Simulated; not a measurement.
These are the eigenvalues of the occupied orbitals of an atom or ion with whole-number occupations (Ry). Calculated with a radial shooting solver on a logarithmic mesh with Libxc functionals: scalar-relativistic Kohn-Sham, r2SCAN, spin-polarised, spherical densities, finite nucleus; meta-GGA in the generalised Kohn-Sham scheme; Fermi nuclear charge, rms radius of each element as measured or else 0.836 A^(1/3) + 0.57 fm.

1s up: -9525.405
1s down: -9525.216
2s up: -2042.948
2s down: -2042.900
2p up: -1731.207
2p down: -1731.092
3s up: -725.9949
3s down: -725.8910
3p up: -638.6346
3p down: -638.5068
3d up: -569.5461
3d down: -569.4085
4s up: -358.0937
4s down: -357.1435
4p up: -325.1344

Which element is it, and in what charge state? The configuration may be excited. Open shells, if any, are filled with parallel spins first.

Answer. Z = 95, americium, charge +64: Am64+ in [Ar] 3d10 4s2 4p1. The list shows which subshells hold electrons but not how many an open one holds; the 1s level, -4762.7 hartree, gives Z - s = 97.6 by -(Z - s)^2/2, which with screening and relativity narrows Z to a few neighbours, and the depths of the outer levels then fix element, charge and occupations together.

Cost: the calculation behind this took 0.15 s of wall time on one thread (processor not recorded).
